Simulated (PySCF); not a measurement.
Correlation energy of Ar(2+) (argon, charge +2)

[Ne] 3s1 3p5, high-spin 3P determinant (an excited configuration). All numbers are calculated (PySCF 2.14, scalar relativity by spin-free X2C-1e, in aug-cc-pCVTZ-DK with one added diffuse shell each of s, p, d, f type (9s8p6d4f, 91 functions)). Frozen: 1s2; 14 electrons correlated.

```
  level  correlation energy (mhartree)
   CCSD                        -559.65
    (T)                         -24.19
CCSD(T)                        -583.84
```

Diagnostics: T1 = 0.0090, D1 = 0.0269, largest double amplitude 0.170.

A double-excitation amplitude exceeds 0.15, a sign of near-degeneracy.

Cost of the coupled-cluster step: of the order of 2.4 core-minutes, for 14 correlated electrons.
